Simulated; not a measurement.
All-electron atom: Th51+ in [Kr] 4d3.

Calculated with a radial shooting solver on a logarithmic mesh with Libxc functionals: Dirac Kohn-Sham, LB94 model potential, spin-unpolarised, spherical densities, finite nucleus; open shells fill j = l - 1/2 first; Fermi nuclear charge, rms radius 5.7848 fm.

Energy parts (eV):
kinetic: 822675.35
electron-nucleus: -1616120.98
Hartree: 132856.34
(The LB94 potential has no energy functional, so no total or exchange-correlation energy is given.)

Orbitals (lengths in bohr, moments of r in powers of bohr):
orbital  occ.  eigenvalue (eV)  <1/r>
1s1/2       2        -112662.7  117.9
2s1/2       2        -23058.46  29.71
2p1/2       2        -22352.19  29.73
2p3/2       4        -18891.60  22.27
3s1/2       2        -7696.443  10.96
3p1/2       2        -7375.666  10.88
3p3/2       4        -6563.343  8.927
3d3/2       4        -6052.007  8.813
3d5/2       6        -5883.588  8.410
4s1/2       2        -3565.620  5.169
4p1/2       2        -3423.532  5.103
4p3/2       4        -3159.262  4.414
4d3/2       3        -2937.556  4.308
4d5/2       0        -2882.749  4.165

The highest occupied level is 4d3/2 at -2937.6 eV. Summed over all electrons, <r^2> = 1.699 bohr^2, which gives a Langevin (diamagnetic) susceptibility term of -1.35 x 10^-6 cm^3/mol. For comparison, the ionisation energy in NIST's Atomic Spectra Database is 2935 eV (theoretical). In exact Kohn-Sham theory the highest level is minus the ionisation energy, but local and semilocal functionals leave it too shallow, through self-interaction and a potential that decays too fast; potentials with the right tail come closer. The electron density at the nucleus is 5.223e+06 e/bohr^3. The density falls to 0.001 e/bohr^3 at r = 0.86 bohr.

Beside tabulated values, note that spin-unpolarised runs miss the spin-polarisation part of the exchange energy of open shells.

Time and hardware: the run behind this took 0.1 s (wall time) on one thread (processor not recorded).
